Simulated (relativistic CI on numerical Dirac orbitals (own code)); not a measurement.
Radial Dirac CI calculation of Fm2+: levels, rates and radial parameters.

Command:

```sh
python run_levels.py task.json out
```

Input:

```
atom Fm  Z=100  charge=2  electrons=98
nucleus A=257  rms_radius_fm=5.8852
hamiltonian dirac-coulomb  breit=on  qed=on  c_scale=1
orbitals kli  potential=per-configuration
slater_scale 0.85
correlation p86
mixing on
configurations
  [Rn] 5f12
  [Rn] 5f11 7s
  [Rn] 5f11 6d
  [Rn] 5f10 6d2
  [Rn] 5f11 7p
  [Rn] 5f10 7s2
  [Rn] 5f10 6d 7s
  [Rn] 5f11 8s
  [Rn] 5f11 6f
  [Rn] 5f11 7d
  [Xe] 4f14 5d10 5f12 6s2 6p5 6d
  [Rn] 5f11 8p
  [Rn] 5f10 7s 7p
  [Rn] 5f11 9s
  [Rn] 5f11 8d
  [Rn] 5f11 9p
  [Rn] 5f11 5g
  [Xe] 4f14 5d10 5f14 6s2 6p4
  [Rn] 5f11 9d
  [Xe] 4f14 5d10 5f13 6s2 6p5
  [Xe] 4f14 5d10 5f12 6s2 6p5 7s
  [Rn] 5f10 6f 7s
end
```

Hardware: one thread of Neoverse-N1, on a shared host. Rates were computed among at most 200 levels.

Q: How large is the problem, and how long does it take?

A: 14492 determinants at the lowest M give 14492 levels; 233 SCF iterations in all; about 58 s of CPU and 0.77 GiB at the peak.
